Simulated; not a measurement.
Input (PBE0/def2-TZVPD):

Input:
```yaml
crystal:
  periodic: [false, false, false]
  atoms:
    - {symbol: Si, position_ang: [-1.02909718, 0.09598792, 0.19603010]}
    - {symbol: P, position_ang: [1.16264179, -0.17498748, -0.28686021]}
    - {symbol: H, position_ang: [-1.82509624, -0.83302336, -0.63823404]}
    - {symbol: H, position_ang: [-1.45804519, 1.48794000, -0.08774552]}
    - {symbol: H, position_ang: [-1.28854722, -0.19745417, 1.62733475]}
    - {symbol: H, position_ang: [1.53942232, 0.82351881, 0.65712658]}
basis:
  gaussian:
    orbitals: def2-TZVPD
hamiltonian:
  xc: {name: PBE0}
total_charge: -1
magnetization: {spin_polarized: true, initial_magnetization: 2}
```

Output:

```
Functional definition: PBE0
integrals: 0.04 GiB planned
792 factors; their error is unknown
mean field: 0.50 GiB planned
mean field evaluation 1: about -17222.1487 eV, gradient 8.8e0 eV
mean field evaluation 2: about -17222.2300 eV, gradient 8.6e0 eV
mean field evaluation 4: about -17222.8186 eV, gradient 4.8e-1 eV
mean field evaluation 8: about -17222.8550 eV, gradient 1.1e-1 eV
mean field evaluation 16: about -17222.8583 eV, gradient 1.4e-2 eV
mean field evaluation 32: about -17222.8583 eV, gradient 6.4e-5 eV
mean field evaluation 64: about -17222.8379 eV, gradient 6.0e-1 eV
mean field -17222.85827322 eV, -632.9283674683 hartree, gradient 9.2e-6 eV, S^2 2.007579; 7 other end points of the search recorded, 0 dependent functions left out
reference -17222.85830804 eV, -632.9283687480 hartree; 18, 16 occupied and 104, 106 virtual orbitals, 792 factors
Total energy: -17222.85830804 eV, -632.9283687480 hartree
```

This state (charge -1, triplet) is run at the relaxed geometry of the species with charge 0 and multiplicity 2.
